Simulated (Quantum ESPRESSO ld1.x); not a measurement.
All-electron atom: Md53+ in [Kr] 4d10 4f2. Method: Dirac Kohn-Sham, relativistic LDA (MacDonald-Vosko exchange, VWN5 correlation), spin-unpolarised, spherical densities, point nucleus; open shells fill j = l - 1/2 first; computed with ld1.x of Quantum ESPRESSO 7.5.

Spin-orbit splittings of the eigenvalues, e(l+1/2) - e(l-1/2), with zeta = 2 splitting/(2l+1) and mean radii in bohr:

shell,occ.,splitting (eV),zeta (eV),<r> j=l-1/2,<r> j=l+1/2
2p,6,6064,4042,0.03899,0.05047
3p,6,1455,969.9,0.1186,0.1385
3d,10,279.6,111.8,0.1187,0.1243
4p,6,459.3,306.2,0.2569,0.2885
4d,10,87.53,35.01,0.2763,0.2846
4f,2,27.52,7.863,0.2570,0.2607

Cost: the calculation behind this took 0.82 s on one thread of Intel Xeon at 2.6 GHz. The host was shared, so the time is rough.
